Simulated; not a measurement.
`CC(=S)[SiH](F)Cl` + H₂O → `CC(O)=S` + `F[SiH2]Cl` at 400 K and 1 bar (formal hydrolysis of a C–Si bond).

Gas-phase electronic energies from the program, PBE0-D4/def2-TZVP geometries. CCSD(T)/CBS adds triple-zeta CCSD(T) − MP2 to the extrapolated MP2 energy (def2 sets, frozen cores). This one scheme is used for every species. Each species was taken in one conformer, which may not be the lowest.

```json
{"species": "`CC(=S)[SiH](F)Cl`", "CCSD(T)/CBS energy (Eh)": "-1325.04179", "H − E (kJ/mol)": "189.2", "S (J/(mol·K))": "422.8"}
{"species": "H₂O", "CCSD(T)/CBS energy (Eh)": "-76.37941", "H − E (kJ/mol)": "69.8", "S (J/(mol·K))": "198.6"}
{"species": "`CC(O)=S`", "CCSD(T)/CBS energy (Eh)": "-551.45551", "H − E (kJ/mol)": "180.0", "S (J/(mol·K))": "318.8"}
{"species": "`F[SiH2]Cl`", "CCSD(T)/CBS energy (Eh)": "-849.96195", "H − E (kJ/mol)": "76.1", "S (J/(mol·K))": "299.2"}
```

H − E and S are ideal-gas, rigid-rotor, harmonic terms from PBE0-D4/def2-TZVP, for one conformer and one mirror image of each species. 1 Eh = 2625.50 kJ/mol, R = 8.31446 J/(mol·K).

Question: By hand: ΔE, ΔH, ΔS and ΔG.

Answer: ΔE = (-551.45551) + (-849.96195) − (-1325.04179) − (-76.37941) = 0.00374 Eh = 9.8 kJ/mol. Δ(H − E) = 180.0 + 76.1 − 189.2 − 69.8 = -2.9, so ΔH = 6.9 kJ/mol. ΔS = 318.8 + 299.2 − 422.8 − 198.6 = -3.4 J/(mol·K). ΔG = 6.9 − 400 × (-3.4)/1000 = 8.3 kJ/mol.

Question: By hand: the equilibrium constant, and the temperature at which ΔG would vanish if ΔH and ΔS stayed fixed.

Answer: log₁₀ K = −ΔG/(RT ln 10) = -1.1. ΔH and −TΔS have one sign here, so there is no such temperature. One of them is within its doubt of zero, so this could turn.

The number of gas molecules stays the same, so ΔS is small and ΔH decides. A doubt of 5 kJ/mol in ΔE shifts log₁₀ K by 0.7 here. Other conformers and mirror images would add mixing entropy, several J/(mol·K) or more a flexible species. Modes under 60 cm⁻¹, often nearly free rotors, make the harmonic entropy too high. These are equilibria of isolated gas molecules and say nothing of rates. Largest T1 diagnostic: 0.017 (customary marks: 0.02 for closed shells, 0.045 for open ones).

Wall times of runs on species here (3 to 10 atoms): PBE0-D4/def2-TZVP relaxation (4 runs), 0.8 s to 4.2 min each; PBE0-D4/def2-TZVP vibrational analysis (4 runs), 0.8 s to 8 min each. They ran on 2 to 4 threads of AMD EPYC 7R13 or Arm Neoverse V1 (where recorded). Some hosts were shared, and the program was a development build.
